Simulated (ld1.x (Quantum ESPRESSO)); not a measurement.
# Pseudopotential generation for manganese (Mn): TM, PBE, scalar-relativistic.

ld1.x (Quantum ESPRESSO) 7.5 was run on this input:

```
&input
   title='Mn', zed=25., rel=1, dft='PBE', iswitch=3,
   config='[Ar] 3d5 4s1.75 4p0.25',
   nld=3, rlderiv=1.40, eminld=-8.0, emaxld=5.0, deld=0.04
 /
 &inputp
   pseudotype=2, tm=.true., lloc=-1, rcloc=1.05,
   nlcc=.true., rcore=0.50,
   file_pseudopw='Mn.UPF', file_wfcaegen='ae.wfc', file_wfcncgen='nc.wfc', file_beta='beta', file_chi='chi'
 /
3
3S  1  0   2.00   0.00  1.30  1.30  0.0
3P  2  1   6.00   0.00  1.10  1.10  0.0
3D  3  2   5.00   0.00  1.20  1.20  0.0
 &test
   configts(1)='3s2 3p6 3d5 4s1.75 4p0.25'
 /
```

Command:

```bash
ld1.x < Mn.in > Mn.out
```

Resulting log (shortened: banner, matrices, multipoles, cross overlaps and the repeated all-electron block are left out):

```
Program LD1 v.7.5
     --------------------------- All-electron run ----------------------------

     Mn
     scalar relativistic calculation

     atomic number is 25.00
     dft =PBE   lsd =0 sic =0 latt =0  beta=0.20 tr2=1.0E-14
     Exchange-correlation= PBE
                           (   1   4   3   4   0   0   0)
     mesh =1187 r(mesh) = 100.09544 a.u. xmin = -7.00 dx = 0.01250
     1 Ry =  13.60569312 eV, c = 137.03599908

     n l     nl                  e(Ry)          e(Ha)          e(eV)
     1 0     1S 1( 2.00)      -472.5952      -236.2976     -6429.9852
     2 0     2S 1( 2.00)       -54.7096       -27.3548      -744.3616
     2 1     2P 1( 6.00)       -46.3485       -23.1743      -630.6035
     3 0     3S 1( 2.00)        -6.3438        -3.1719       -86.3122
     3 1     3P 1( 6.00)        -4.0444        -2.0222       -55.0273
     3 2     3D 1( 5.00)        -0.5284        -0.2642        -7.1890
     4 0     4S 1( 1.75)        -0.3953        -0.1976        -5.3781
     4 1     4P 1( 0.25)        -0.1163        -0.0581        -1.5823

     final scf error:  8.5E-15 reached in  27 iterations

     Etot =   -2316.525016 Ry,   -1158.262508 Ha,  -31517.928474 eV

     Ekin =    2342.090298 Ry,    1171.045149 Ha,   31865.761866 eV
     Encl =   -5529.128078 Ry,   -2764.564039 Ha,  -75227.619865 eV
     Eh   =     974.331787 Ry,     487.165893 Ha,   13256.459292 eV
     Exc  =    -103.819023 Ry,     -51.909512 Ha,   -1412.529767 eV

     normalization and overlap integrals

     s(1S/1S) =  1.000000  <r> =   0.0609  <r2> =    0.0050  r(max) =   0.0400
     s(2S/2S) =  1.000000  <r> =   0.2794  <r2> =    0.0922  r(max) =   0.2331
     s(2P/2P) =  1.000000  <r> =   0.2471  <r2> =    0.0751  r(max) =   0.1885
     s(3S/3S) =  1.000000  <r> =   0.8515  <r2> =    0.8371  r(max) =   0.7361
     s(3P/3P) =  1.000000  <r> =   0.9042  <r2> =    0.9647  r(max) =   0.7547
     s(3D/3D) =  1.000000  <r> =   1.2184  <r2> =    2.0065  r(max) =   0.7642
     s(4S/4S) =  1.000000  <r> =   3.0719  <r2> =   10.9697  r(max) =   2.5058
     s(4P/4P) =  1.000000  <r> =   4.4892  <r2> =   24.2361  r(max) =   3.3825

     ------------------------ End of All-electron run ------------------------

     --------------------- Generating NC pseudopotential ---------------------

      Generating local potential from pseudized AE potential:
      Matching radius rcloc =   1.0500

      Local pseudo, rcloc= 1.058 Estimated cut-off energy=    22.10 Ry

      Computing core charge for nlcc:

       r > 0.51 : true rho core
       r < 0.51 : rho core = a sin(br)/r    a=  16.14  b=   5.36

      Integrated core pseudo-charge :   3.89

      Wfc   3S  rcut= 1.292  Using Troullier-Martins method

      Wfc   3P  rcut= 1.112  Using Troullier-Martins method

      Wfc   3D  rcut= 1.199  Using Troullier-Martins method

     ------------------- End of pseudopotential generation -------------------

     Computing logarithmic derivative in   1.40129
     Computing logarithmic derivative in   1.40129
     Computing the partial wave expansion
     R is outside the sphere for l=    0 j= 0.00
     R is outside the sphere for l=    1 j= 0.00
     R is outside the sphere for l=    2 j= 0.00

     ---------------------- Testing the pseudopotential ----------------------

     Mn
     scalar relativistic calculation

     atomic number is 25.00   valence charge is 15.00
     dft =PBE   lsd =0 sic =0 latt =0  beta=0.20 tr2=1.0E-14
     mesh =1187 r(mesh) = 100.09544 xmin = -7.00 dx = 0.01250

     n l     nl             e AE (Ry)        e PS (Ry)    De AE-PS (Ry)
     1 0     3S   1( 2.00)       -6.34383       -6.34383        0.00000
     2 1     3P   1( 6.00)       -4.04443       -4.04448        0.00004
     3 2     3D   1( 5.00)       -0.52838       -0.52838        0.00000
     2 0     4S   1( 1.75)       -0.39528       -0.41452        0.01923  !
     3 1     4P   1( 0.25)       -0.11629       -0.11658        0.00028

     eps = 1.8E-15  iter = 15

     Etot =   -2316.525016 Ry,   -1158.262508 Ha,  -31517.928474 eV
     Etotps =  -214.210694 Ry,    -107.105347 Ha,   -2914.484965 eV

     Ekin =     103.848514 Ry,      51.924257 Ha,    1412.931008 eV
     Encl =    -464.564518 Ry,    -232.282259 Ha,   -6320.722268 eV
     Ehrt =     174.730661 Ry,      87.365331 Ha,    2377.331759 eV
     Ecxc =     -29.713304 Ry,     -14.856652 Ha,    -404.270094 eV
     (Ecc =      -5.183522 Ry,      -2.591761 Ha,     -70.525406 eV)
     Epseu=       1.487953 Ry,       0.743976 Ha,      20.244630 eV

     ---------------------- End of pseudopotential test ----------------------
```

ld1.x takes every shell without a wave as core, so the model core holds the 4p, 4s electrons as well and exchange and correlation see them twice. This cancels in the reference configuration, but the file is broken for other ones, and its errors say nothing about a proper core correction.

Generation and configuration tests took about 1.5 s on one core of a shared server CPU.
